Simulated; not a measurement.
Consider the ligand exchange at the Sn–C bond: `F[SiH2][CH2][SnH2][F]` + HBr → `[F][SnH2][Br]` + `C[SiH2]F`.

Calculated with an electronic-structure code (gas phase, PBE0-D4/def2-TZVP geometries, no zero-point term in ΔE). CCSD(T)/CBS adds triple-zeta CCSD(T) − MP2 to the extrapolated MP2 energy (def2 sets, frozen cores). Functionals use def2-TZVPP. B3LYP here is the variant with VWN-RPA as its local correlation; programs differ in this. Elements past krypton have def2 core potentials. For Br, Sn outer-core shells are correlated without core-valence functions, which leaves a few kJ/mol of doubt a bond. Scalar relativity is left out up to krypton. Each species was taken in one conformer, which may not be the lowest.

`F[SiH2][CH2][SnH2][F]`:

Z-matrix (Å, degrees):
```
Si
C 1 1.859
F 1 1.606 2 108.3
H 1 1.480 2 111.2 3 -117.4
H 1 1.480 2 111.2 3 117.4
Sn 2 2.130 1 112.1 3 180.0
H 2 1.093 1 109.9 3 59.5
H 2 1.093 1 110.0 3 -59.5
F 6 1.935 2 101.9 1 0.1
H 6 1.703 2 114.8 1 -112.3
H 6 1.702 2 114.7 1 112.5
```

HBr:

Cartesian coordinates in Å:
```
Br 0.049 0.474 0.527
H -0.049 -0.474 -0.527
```

`[F][SnH2][Br]`:

Cartesian coordinates in Å:
```
F 1.715 -0.240 0.663
Sn -0.089 0.123 0.134
Br -0.409 -1.125 -1.960
H -1.067 -0.545 1.346
H -0.150 1.787 -0.183
```

`C[SiH2]F`:

```xyz
8

C    -0.099    0.573    0.795
Si    0.104   -0.473   -0.722
F    -0.441   -1.952   -0.425
H     0.461    0.157    1.635
H     0.273    1.584    0.606
H    -1.150    0.646    1.084
H    -0.680    0.064   -1.863
H     1.532   -0.598   -1.110
```

```
             level  ΔE (kcal/mol)  difference from CCSD(T)/CBS
            PBE-D4          -25.8                         -0.6
         r2SCAN-D4          -27.1                         -1.9
          B3LYP-D4          -26.9                         -1.7
           ωB97M-V          -25.8                         -0.6
            B2PLYP          -27.0                         -1.8
               PBE          -26.8                         -1.6
            r2SCAN          -27.4                         -2.2
              PBE0          -27.4                         -2.2
     HF/def2-TZVPP          -31.6                         -6.4
SCS-MP2/def2-TZVPP          -24.5                          0.7
   CCSD/def2-TZVPP          -24.3                          0.9
CCSD(T)/def2-TZVPP          -23.5                          1.7
    MP2/def2-QZVPP          -24.8                          0.4
      HF/CBS(def2)          -31.8                         -6.6
     MP2/CBS(def2)          -25.5                         -0.3
    CCSD/CBS(def2)          -25.9                         -0.7
       CCSD(T)/CBS          -25.2                            0
```

Largest T1 diagnostic among the species: 0.013.

The D4 term adds +1.6 kcal/mol with B3LYP and +0.9 kcal/mol with PBE0; it sums over pairs of atoms, weighted by their polarisabilities, and B3LYP, whose exchange is more repulsive, gets the larger term. In def2-TZVPP, CCSD(T) changes the Hartree–Fock value by +8.1 kcal/mol (the triples alone add +0.7 kcal/mol) and MP2 changes it by +7.8 kcal/mol.

CCSD(T)/CBS has its own doubt, a few kJ/mol and more with outer-core shells, so smaller differences from it don't rank the levels.

Wall-clock times of runs on species here (2 to 11 atoms): PBE-D4/def2-TZVPP single point (4 runs), 0.55 to 4.2 s each on 2 threads; CCSD(T)/def2-TZVPP single point (4 runs), 0.89 to 4.4 s each on 2 threads, plus one NVIDIA H100 GPU for 3 of the runs; r2SCAN-D4/def2-TZVPP single point (4 runs), 1.1 to 7.5 s each on 2 threads; MP2/def2-QZVPP single point (2 runs), 3.8 to 11 s each on 2 threads, plus one NVIDIA H100 GPU for one of the runs; wB97M-V/def2-TZVPP single point (4 runs), 1.5 to 21 s each on 2 threads; PBE0-D4/def2-TZVP vibrational analysis (3 runs), 3.5 to 59 s each on 2 threads. The processor was AMD EPYC 7R13 (where recorded). Some hosts and some GPUs were shared, so the times are rough. The program was a development build.
